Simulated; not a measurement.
Input (PBE0/def2-TZVP):

Input:
```yaml
crystal:
  periodic: [false, false, false]
  atoms:
    - {symbol: Y, position_ang: [0.44514175, 0.31542447, -0.24083734]}
    - {symbol: O, position_ang: [-0.54121607, 1.54806852, -1.13080838]}
    - {symbol: Cl, position_ang: [-0.76651763, -1.45212367, 1.08465432]}
basis:
  gaussian:
    orbitals: def2-TZVP
hamiltonian:
  xc: {name: PBE0}
relax: {f_tol: 0.003, max_steps: 100}
```

End of the output:

```
reference -15609.96419886 eV, -573.6556034944 hartree; 18, 18 occupied and 90, 90 virtual orbitals, 801 factors
relax step   3: F+E_penalty+E_count = -15609.96415186 eV  Δ(F+E_penalty+E_count) = -1.558e-3 eV  max|allowed force component| = 9.254e-2 eV/Å  Δτ_max = 0.0128 Å  (32 SCF iters, accepted)
these checks for a lower state are left out or cut short: starts, cluster_reference, orbital_swaps, neighbouring_geometries, increment
integrals: 0.04 GiB planned
801 factors; their error is unknown
mean field: 0.32 GiB planned
mean field -15609.96439570 eV, -573.6556107280 hartree, gradient 1.2e-5 eV, S^2 0.000000; 0 other end points of the search recorded, 0 dependent functions left out
the calculation of the forces begins
reference -15609.96444270 eV, -573.6556124554 hartree; 18, 18 occupied and 90, 90 virtual orbitals, 801 factors
relax step   4: F+E_penalty+E_count = -15609.96439570 eV  Δ(F+E_penalty+E_count) = -2.438e-4 eV  max|allowed force component| = 4.743e-2 eV/Å  Δτ_max = 0.0049 Å  (33 SCF iters, accepted)
these checks for a lower state are left out or cut short: starts, cluster_reference, orbital_swaps, neighbouring_geometries, increment
integrals: 0.04 GiB planned
801 factors; their error is unknown
mean field: 0.32 GiB planned
mean field -15609.96446992 eV, -573.6556134555 hartree, gradient 1.2e-5 eV, S^2 0.000000; 0 other end points of the search recorded, 0 dependent functions left out
the calculation of the forces begins
reference -15609.96451692 eV, -573.6556151828 hartree; 18, 18 occupied and 90, 90 virtual orbitals, 801 factors
relax step   5: F+E_penalty+E_count = -15609.96446992 eV  Δ(F+E_penalty+E_count) = -7.422e-5 eV  max|allowed force component| = 1.096e-3 eV/Å  Δτ_max = 0.0034 Å  (32 SCF iters, accepted)
integrals: 0.04 GiB planned
801 factors; their error is unknown
mean field: 0.32 GiB planned
mean field evaluation 64: about -15609.9029 eV, gradient 4.4e-2 eV
mean field -15609.96446992 eV, -573.6556134555 hartree, gradient 1.2e-5 eV, S^2 0.000000; 1 other end points of the search recorded, 0 dependent functions left out
the calculation of the forces begins
reference -15609.96451692 eV, -573.6556151828 hartree; 18, 18 occupied and 90, 90 virtual orbitals, 801 factors
Total energy: -15609.96451692 eV, -573.6556151828 hartree
Atom 0 at     0.439405     0.315413    -0.240721 Å, force    -0.000999     0.001096    -0.000789 eV/Å
Atom 1 at    -0.539477     1.536976    -1.122665 Å, force     0.000958    -0.000981     0.000705 eV/Å
Atom 2 at    -0.762520    -1.441019     1.076395 Å, force     0.000041    -0.000115     0.000084 eV/Å
Dipole moment:     1.556997    -0.006182    -0.024685 e Å
```
